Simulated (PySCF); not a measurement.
Computed shifts of a molecule C₂H₅FO₂Si, PBE/pcSseg-1 (PySCF), GIAO, gas phase, equivalent atoms averaged, in ppm (number of nuclei): ¹⁹F: -46.6 (1). ¹³C: 150.1 (1), 111.5 (1). ²⁹Si: -79.2 (1). ¹H: 6.67 (2), 4.25 (3). References: ¹⁹F against CFCl3 (σ = 133.6 ppm); ¹³C against TMS (σ = 182.0 ppm); ²⁹Si against TMS (σ = 335.4 ppm); ¹⁷O against H2O (σ = 334.3 ppm); ¹H against TMS (σ = 31.49 ppm), references at their B3LYP-D3(BJ)/def2-TZVP geometries, non-relativistic. Geometry optimised at B3LYP-D3(BJ)/def2-SVP. The values are those of a single conformer.

Problem. Which molecule gave these data?
A) CC(=O)[Si@H](O)F
B) O=C(O)C[SiH2]F
C) C=C[Si](O)(O)F
D) FC1([SiH3])OCO1

Solution. D, FC1([SiH3])OCO1
